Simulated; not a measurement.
Calculated with an electronic-structure code (gas phase, PBE0-D4/def2-TZVP geometries, no zero-point term in ΔE). CBS: MP2 limit from def2 TZ/QZ plus the TZ coupled-cluster correction, frozen cores. DFT in def2-TZVPP. B3LYP here is the variant with VWN-RPA as its local correlation; programs differ in this. HSE06 is defined as in plane-wave codes. For Ga outer-core shells are correlated without core-valence functions, which leaves a few kJ/mol of doubt a bond. Scalar relativity is left out up to krypton.

Reaction (cleavage of the Si–B bond): `C[B]([SiH3])[GaH2]` + `C#CNC` → `C#CN(C)[SiH3]` + `C[BH][GaH2]`

```
             level  ΔE (kJ/mol)  difference from CCSD(T)/CBS
       LDA (SPW92)        -40.1                         18.4
            PBE-D4        -38.9                         19.6
         revPBE-D4        -42.2                         16.3
           BLYP-D4        -53.6                          4.9
         r2SCAN-D4        -50.8                          7.7
            B97M-V        -49.6                          8.9
           PBE0-D4        -45.2                         13.3
          B3LYP-D4        -57.1                          1.4
          HSE06-D4        -45.0                         13.5
      CAM-B3LYP-D4        -61.6                         -3.1
           ωB97X-V        -57.2                          1.3
           ωB97M-V        -60.3                         -1.8
            B2PLYP        -61.7                         -3.2
          PBE-QIDH        -56.6                          1.9
               PBE        -38.4                         20.1
            revPBE        -37.2                         21.3
              BLYP        -51.7                          6.8
            r2SCAN        -50.6                          7.9
              PBE0        -44.9                         13.6
             B3LYP        -56.3                          2.2
           r2SCANh        -52.0                          6.5
           r2SCAN0        -54.0                          4.5
             HSE06        -44.8                         13.7
             BHLYP        -64.6                         -6.1
         CAM-B3LYP        -61.5                         -3.0
           LC-ωPBE        -51.7                          6.8
RPA@PBE/def2-TZVPP        -60.5                         -2.0
       HF/def2-SVP        -65.7                         -7.2
      MP2/def2-SVP        -60.1                         -1.6
  CCSD(T)/def2-SVP        -52.1                          6.4
     HF/def2-TZVPP        -73.4                        -14.9
    MP2/def2-TZVPP        -68.3                         -9.8
SCS-MP2/def2-TZVPP        -70.1                        -11.6
   CCSD/def2-TZVPP        -60.7                         -2.2
CCSD(T)/def2-TZVPP        -59.0                         -0.5
     HF/def2-QZVPP        -74.9                        -16.4
    MP2/def2-QZVPP        -68.6                        -10.1
SCS-MP2/def2-QZVPP        -70.2                        -11.7
     MP2/CBS(def2)        -67.8                         -9.3
    CCSD/CBS(def2)        -60.2                         -1.7
       CCSD(T)/CBS        -58.5                            0
```

Task: What do rigid-rotor, harmonic-oscillator terms from PBE0-D4/def2-TZVP frequencies (298.15 K, 1 bar) make of the CCSD(T)/CBS value? (An estimate is asked.)

Result: Computed: ΔZPE = -3.6 kJ/mol, ΔH = -63.1 kJ/mol, ΔS = -11 J/(mol·K), ΔG = -59.8 kJ/mol. Modes under 50 cm⁻¹ make the entropy rough.

Largest T1 diagnostic among the species: 0.014.

Leaving LDA and LC-ωPBE aside and taking each functional with its dispersion term where it has one, the values, not all of them listed here, spread over 24.5 kJ/mol, from BHLYP-D4 to PBE-D4. From r2SCAN to r2SCAN0 (25 % exact exchange), in def2-TZVPP and without D4, ΔE moves by −3.4 kJ/mol.

CCSD(T)/CBS has its own doubt, a few kJ/mol and more with outer-core shells, so smaller differences from it don't rank the levels.

Wall times of runs on species here (9 to 12 atoms): revPBE-D4/def2-TZVPP single point (4 runs), 1.8 to 2.9 s each on 2 to 4 threads; PBE0-D4/def2-TZVPP single point (4 runs), 2.1 to 4.5 s each on 2 to 4 threads; r2SCAN-D4/def2-TZVPP single point (4 runs), 3.4 to 6.5 s each on 2 to 4 threads; wB97X-V/def2-TZVPP single point (4 runs), 5.5 to 12 s each on 2 to 4 threads; CCSD(T)/def2-QZVPP single point, 19 s on one NVIDIA H100 GPU, with 2 threads; PBE0-D4/def2-TZVP vibrational analysis (4 runs), 79 s to 3.4 min each on 2 to 4 threads. They ran on AMD EPYC 7R13 or Arm Neoverse V1 (where recorded). Some hosts and some GPUs were shared, so the times are rough. The program was a development build.
